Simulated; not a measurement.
Polarisability of the thorium ion Th2+, [Rn] 5f1 6d1, at imaginary frequency. Method: scalar-relativistic Kohn-Sham, exchange-only LDA, spin-polarised, spherical densities, finite nucleus; open shells are filled with parallel spins first (spin-orbit coupling, left out, can overturn this in heavy ions); Fermi nuclear charge, rms radius 5.7848 fm; computed with a radial shooting solver on a logarithmic mesh with Libxc functionals. Response by self-consistent Sternheimer equations with the Hartree and adiabatic exchange-only LDA kernel, the relativistic mass of each level held fixed and spin-orbit coupling left out.

w (hartree)  alpha1(iw) (bohr^3)
0.00266                    30.81
0.0143                     28.68
0.0360                     25.70
0.0697                     23.31
0.118                      20.47
0.186                      17.44
0.280                      14.61
0.413                      11.95
0.605                      9.339
0.892                      6.752
1.35                       4.386
2.12                       2.514
3.59                       1.237
6.94                      0.4661
17.5                      0.1072

Static values: alpha1 = 30.93 bohr^3 (4.583 angstrom^3; uncoupled 54.23). C6 = 203.4, triple-dipole C9 = 3305 atomic units. One-pole (London) frequency 4 C6 / (3 alpha1^2) = 0.284 hartree, against 0.475 for minus the highest occupied eigenvalue.

Timing: the calculation behind this took 4.6 s (wall time) on one thread (processor not recorded).
